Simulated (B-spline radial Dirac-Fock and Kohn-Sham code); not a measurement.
**Scattering functions of Pd²⁺**

System: Pd²⁺ in the configuration 1s2 2s2 2p6 3s2 3p6 3d10 4s2 4p6 4d7 5p1 (not the ground configuration).

Model: Dirac-Fock orbitals of the configuration average with a finite nucleus. Program: an atomic code on a B-spline grid. f₀ is the Fourier transform of the spherical electron density, S the Waller-Hartree incoherent function, and s = sin θ/λ.

```
s (Å⁻¹)      f₀       S
      0  44.000   0.000
   0.05  43.333   0.830
    0.1  41.579   2.642
   0.15  39.226   4.621
    0.2  36.650   6.563
   0.25  34.051   8.411
    0.3  31.549  10.132
   0.35  29.230  11.748
    0.4  27.149  13.286
   0.45  25.327  14.758
    0.5  23.754  16.157
    0.6  21.235  18.704
    0.7  19.302  20.872
    0.8  17.695  22.682
    0.9  16.248  24.212
      1  14.882  25.548
    1.1  13.577  26.752
    1.2  12.346  27.857
    1.4  10.184  29.829
    1.6   8.504  31.523
    1.8   7.292  32.971
      2   6.450  34.206
    2.5   5.247  36.578
      3   4.466  38.258
    3.5   3.745  39.492
      4   3.086  40.403
      5   2.111  41.564
      6   1.576  42.220
```

f₀ starts at the number of electrons, 44, and has fallen to half at s ≈ 0.57 Å⁻¹. The sum of ⟨r²⟩ over the electrons is 37.53 bohr².

Values without a named source are computed, but for edge energies of neutral atoms, which are taken from tables.
